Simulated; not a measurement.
Reactions of CH$_{5}$NOSeSi (`N[SiH2]C(=O)[SeH]`).

Isolated molecules relaxed with PBE0-D4/def2-TZVP; ΔE leaves out vibrations. CCSD(T)/CBS is the MP2 limit (def2-TZVPP, def2-QZVPP) plus CCSD(T) − MP2 in def2-TZVPP, frozen cores. This one scheme is used for every species. DFT in def2-TZVPP. For Ge, Se outer-core shells are correlated without core-valence functions, which leaves a few kJ/mol of doubt a bond. Scalar relativity is left out up to krypton. Each species was taken in one conformer, which may not be the lowest.

| reaction | PBE-D4 (kcal/mol) | HF/CBS(def2) (kcal/mol) | CCSD/CBS(def2) (kcal/mol) | ωB97X-V (kcal/mol) |
| --- | --- | --- | --- | --- |
| `N[SiH2]C(=O)[SeH]` + `OBF` → `N[SiH2]OBF` + `O=C[SeH]` | -20.3 | -31.3 | -25.5 | -25.0 |
| `N[SiH2]C(=O)[SeH]` + H₂S → `N[SiH2]S` + `O=C[SeH]` | -13.5 | -16.7 | -14.4 | -14.6 |
| `N[SiH2]C(=O)[SeH]` + `[NH2][GeH2][NH2]` → `N[SiH2][NH][GeH2][NH2]` + `O=C[SeH]` | -14.2 | -20.4 | -17.6 | -17.4 |
| `N[SiH2]C(=O)[SeH]` + `CNC` → `CNC[SeH]` + `N[SiH2]C=O` | 18.9 | 11.1 | 13.4 | 13.9 |
| `N[SiH2]C(=O)[SeH]` + H₂ → `N[SiH3]` + `O=C[SeH]` | -1.0 | -10.9 | -4.1 | -4.1 |
| `N[SiH2]C(=O)[SeH]` + `N[SiH](O)S` → `N[Si](O)(S)[SeH]` + `N[SiH2]C=O` | -8.9 | -14.8 | -14.1 | -13.1 |
| `N[SiH2]C(=O)[SeH]` + `N[Si](O)(Cl)Cl` → `N[SiH2]O[Si](N)(Cl)Cl` + `O=C[SeH]` | -26.4 | -36.2 | -31.2 | -30.9 |
| `N[SiH2]C(=O)[SeH]` + `N[SiH2][SiH3]` → `N[SiH]([SiH3])[SeH]` + `N[SiH2]C=O` | -8.5 | -16.1 | -14.5 | -13.0 |
| `N[SiH2]C(=O)[SeH]` + H₂Se → `N[SiH2][SeH]` + `O=C[SeH]` | -15.2 | -17.8 | -16.2 | -15.8 |
| `N[SiH2]C(=O)[SeH]` + H₂Se → `[SeH][SeH]` + `N[SiH2]C=O` | 7.2 | -1.5 | 3.1 | 3.4 |

(1) Give the CCSD(T)/CBS values in the same order. (An estimate is asked.)

Largest T1 diagnostic: 0.015, for `O=C[SeH]`.

Answers

(1) The calculation gave: -24.2, -13.7, -16.9, 14.7, -2.3, -12.9, -30.1, -13.0, -15.6, 4.8 kcal/mol.

Wall-clock times of runs on species here (2 to 14 atoms): PBE-D4/def2-TZVPP single point (22 runs), 0.1 to 6.5 s each on 2 to 4 threads, plus one NVIDIA H100 GPU for 2 of the runs; PBE0-D4/def2-TZVP vibrational analysis (15 runs), 0.15 s to 3.9 min each on 2 to 4 threads. They ran on various AMD EPYC, Arm Neoverse and Intel Xeon processors (where recorded). Some hosts and some GPUs were shared with other jobs. The program was a development build.
